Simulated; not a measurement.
Reactions of `NB(F)[TeH]`.

Computed with an electronic-structure code on PBE0-D4/def2-TZVP structures; ΔE is electronic, products minus reactants. CCSD(T)/CBS adds triple-zeta CCSD(T) − MP2 to the extrapolated MP2 energy (def2 sets, frozen cores). This one scheme is used for every species. DFT in def2-TZVPP. def2 core potentials past Kr. For Ge, Te outer-core shells are correlated without core-valence functions, which leaves a few kJ/mol of doubt a bond. Scalar relativity is left out up to krypton. Each species was taken in one conformer, which may not be the lowest.

| reaction | HF/CBS(def2) (kcal/mol) | CCSD/CBS(def2) (kcal/mol) | PBE-D4 (kcal/mol) | CCSD(T)/CBS(def2) (kcal/mol) |
| --- | --- | --- | --- | --- |
| `NB(F)[TeH]` + `BC=O` → `O=CB[TeH]` + `NBF` | -12.7 | -12.1 | -11.1 | -12.0 |
| `NB(F)[TeH]` + CH₃SH → `CSB(N)F` + H₂Te | -5.3 | -4.3 | -5.0 | -4.3 |
| `NB(F)[TeH]` + H–F → `NB(F)F` + H₂Te | -32.5 | -24.3 | -22.6 | -23.0 |
| `NB(F)[TeH]` + `FCCl` → `FC(Cl)[TeH]` + `NBF` | 23.8 | 21.4 | 20.4 | 20.9 |
| `NB(F)[TeH]` + `C=[CH][GeH3]` → `C=[C]([GeH3])[TeH]` + `NBF` | 16.6 | 14.2 | 14.1 | 13.5 |
| `NB(F)[TeH]` + `[SiH3][SiH3]` → `[SiH3][SiH2][TeH]` + `NBF` | -6.8 | -6.9 | -6.3 | -6.8 |
| `NB(F)[TeH]` + `[OH][GeH3]` → `NB(F)[O][GeH3]` + H₂Te | -27.7 | -22.2 | -19.0 | -21.2 |

Largest T1 diagnostic: 0.021, for `BC=O`.

Wall-clock times of runs on species here (2 to 10 atoms): PBE0-D4/def2-TZVPP single point (17 runs), 0.15 to 5.5 s each; PBE0-D4/def2-TZVP vibrational analysis (14 runs), 1.2 s to 3.1 min each. They ran on 2 to 4 threads of various Arm Neoverse and Intel Xeon processors (where recorded). Some hosts were shared, and the program was a development build.
